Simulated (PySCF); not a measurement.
Radial density of No⁶⁹⁺ (nobelium, charge +69)

UHF, [Ar] 3d10 4s2 4p3, high-spin 4S determinant. Calculation: PySCF 2.14, in an uncontracted even-tempered set (17 s from 12 bohr⁻², ratio 2.5; 14 p from 16 bohr⁻², ratio 2.5; 7 d from 29 bohr⁻², ratio 2.5; 4 f from 75 bohr⁻², ratio 2.7; 4 g from 110 bohr⁻², ratio 2.7); the spin-free X2C one-electron Hamiltonian (Gaussian nucleus).

```tsv
r (bohr)	4πr²ρ (e/bohr)	4πr²(ρα − ρβ)
0.0155	131.0	2.6131
0.0261	181.4	3.7352
0.0439	187.9	0.5964
0.0739	150.1	3.6918
0.124	160.6	2.8447
0.209	47.99	10.4085
0.352	12.24	8.1538
0.592	0.08169	0.0453
```

Densities and radii are taken from the X2C orbitals without a picture-change correction, which distorts them close to the nucleus.

Spin-orbit coupling, which splits the p, d and f shells strongly at this Z, is absent. Spin-orbit coupling is strong in this species (close to jj coupling), so the high-spin LS determinant is a model state, not a physical level.
